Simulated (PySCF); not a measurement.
Homolysis of single bonds, series cyclopropyl-X. Isolated molecules, 0 K electronic values unless said otherwise. One relaxed conformer stands for each flexible species; it need not be the lowest. Strings in code marks are SMILES.

The four lowest singlet excitations (Tamm–Dancoff). All values below come from PySCF with TPSSh-D3(BJ)/def2-TZVP. Excitations are Tamm–Dancoff values on a coarser integration grid. The basis has no diffuse functions, so Rydberg states are missing or too high.

```
state  energy (eV)  wavelength (nm)  oscillator strength
-----  -----------  ---------------  -------------------
S1            5.11              242                0.001
S2            6.22              199                0.009
S3            6.79              183                0.016
S4            7.24              171                0.030
```

**Question.** Identify which member gives these states.
(A) `BC1CC1`
(B) `[SeH]C1CC1` (H–Se–C–C torsion 141°)
(C) `CCC1CC1` (C–C–C–C torsion 155°)
(D) `SC1CC1` (H–S–C–C torsion 143°)

**Answer.** B, `[SeH]C1CC1` (H–Se–C–C torsion 141°)
